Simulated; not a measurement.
## Redistribution: C2H6O2Si + SiH(SiH3)Br2 → C2H8O2Si2 + SiH2Br2

Species: C2H6O2Si `C=C[SiH](O)O`, singlet; SiH(SiH3)Br2, singlet; C2H8O2Si2 `C=C[Si](O)(O)[SiH3]`, singlet; SiH2Br2 (dibromosilane) `Br[SiH2]Br`, singlet. The partners trade H for SiH3; both sit on Si, so the bond types are kept.

Shapes, held fixed at every level: PBE0-D4/def2-TZVP. Flexible molecules stand in one conformer, not always the lowest. Programs: an electronic-structure code. Electronic energies: no zero-point or thermal term.

Q: Estimate ΔE of this reaction.

A: The highest level, CCSD(T)/def2-TZVPP, gives ΔE = +13.6 kJ/mol; the levels span +12.0 to +15.3. The column of differences is taken from that level and isn't an error. No measured value is set beside it here. Relativity is left out for Br. Outer-core shells of Br are correlated in most correlated rows, in sets that cover them unevenly.

| level | kind | ΔE (kJ/mol) | less CCSD(T)/def2-TZVPP |
| --- | --- | --- | --- |
| PBE-D4/def2-TZVPP | GGA | +12.0 | -1.6 |
| B3LYP-D4/def2-TZVPP | global hybrid | +13.1 | -0.5 |
| PBE0-D4/def2-TZVPP | global hybrid | +13.2 | -0.4 |
| wB97X-V/def2-TZVPP | range-separated hybrid | +12.5 | -1.1 |
| B2PLYP/def2-TZVPP | double hybrid | +13.7 | +0.1 |
| MP2/def2-TZVPP | perturbation theory | +15.3 | +1.7 |
| CCSD/def2-TZVPP | coupled cluster or CI | +13.9 | +0.3 |
| CCSD(T)/def2-TZVPP | coupled cluster or CI | +13.6 | 0.0 |

Time and hardware: 27 timed runs behind this (inputs of 5 to 14 atoms) took 1.4 s to 3.1 min of wall time each (median 4.3 s), on 2 to 4 threads of various AMD EPYC, Arm Neoverse and Intel Xeon processors, plus one NVIDIA H100 GPU for 6 of the runs. The hosts and some GPUs were shared, so the times are rough. The program was a development build.
